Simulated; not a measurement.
Species: Pa XLI. Configuration: [Ar] 3d10 4s2 4p5.75 4d10 4f5 5s0.25 (fractional occupations, a model configuration).

All-electron calculation, scalar-relativistic Kohn-Sham, MS2 meta-GGA, spin-polarised, spherical densities, finite nucleus; open shells are filled with parallel spins first (spin-orbit coupling, left out, can overturn this in heavy ions); meta-GGA in the generalised Kohn-Sham scheme; Fermi nuclear charge, rms radius 5.6995 fm. Program: a radial shooting solver on a logarithmic mesh with Libxc functionals.

Energy parts (eV):
total: -714261.36
kinetic: 839393.21
electron-nucleus: -1721223.79
Hartree: 178339.09
exchange-correlation: -10769.87

Orbitals (lengths in bohr, moments of r in powers of bohr):
| orbital | occ. | eigenvalue (eV) | <r> | <r^2> | <r^4> |
|---|---|---|---|---|---|
| 1s up | 1 | -114573.6 | 0.01387 | 0.0002700 | 2.076e-07 |
| 1s down | 1 | -114573.2 | 0.01387 | 0.0002700 | 2.076e-07 |
| 2s up | 1 | -22656.16 | 0.05824 | 0.004036 | 0.00002854 |
| 2s down | 1 | -22655.56 | 0.05823 | 0.004036 | 0.00002854 |
| 2p up | 3 | -19162.97 | 0.05411 | 0.003590 | 0.00002572 |
| 2p down | 3 | -19162.25 | 0.05411 | 0.003589 | 0.00002571 |
| 3s up | 1 | -6890.198 | 0.1497 | 0.02564 | 0.0009883 |
| 3s down | 1 | -6884.192 | 0.1495 | 0.02559 | 0.0009843 |
| 3p up | 3 | -5912.870 | 0.1534 | 0.02731 | 0.001161 |
| 3p down | 3 | -5905.460 | 0.1532 | 0.02724 | 0.001156 |
| 3d up | 5 | -5055.828 | 0.1394 | 0.02267 | 0.0008883 |
| 3d down | 5 | -5049.173 | 0.1392 | 0.02261 | 0.0008832 |
| 4s up | 1 | -2809.512 | 0.3126 | 0.1099 | 0.01695 |
| 4s down | 1 | -2797.847 | 0.3131 | 0.1103 | 0.01706 |
| 4p up | 3 | -2469.619 | 0.3307 | 0.1237 | 0.02176 |
| 4p down | 2.75 | -2458.454 | 0.3312 | 0.1241 | 0.02189 |
| 4d up | 5 | -2133.705 | 0.3341 | 0.1277 | 0.02408 |
| 4d down | 5 | -2121.257 | 0.3349 | 0.1283 | 0.02429 |
| 4f up | 5 | -1802.810 | 0.3134 | 0.1119 | 0.02003 |
| 4f down | 0 | -1787.263 | 0.3143 | 0.1126 | 0.02033 |
| 5s up | 0.25 | -1483.155 | 0.5658 | 0.3568 | 0.1706 |
| 5s down | 0 | -1474.046 | 0.5679 | 0.3593 | 0.1729 |

The highest occupied level is 5s up at -1483.2 eV. The configuration is held as typed, so some empty levels lie below it. Summed over all electrons, <r^2> = 3.333 bohr^2, which gives a Langevin (diamagnetic) susceptibility term of -2.64 x 10^-6 cm^3/mol. The density falls to 0.001 e/bohr^3 at r = 1.07 bohr. The electron density at the nucleus is 6.289e+06 e/bohr^3 (large components only). The spin density at the nucleus is 2509 e/bohr^3 (1s 3, 2s -13, 3s -253, 4s 208, 5s 2564).

Time and hardware: the calculation behind this took 0.19 s (wall time) on one thread (processor not recorded).
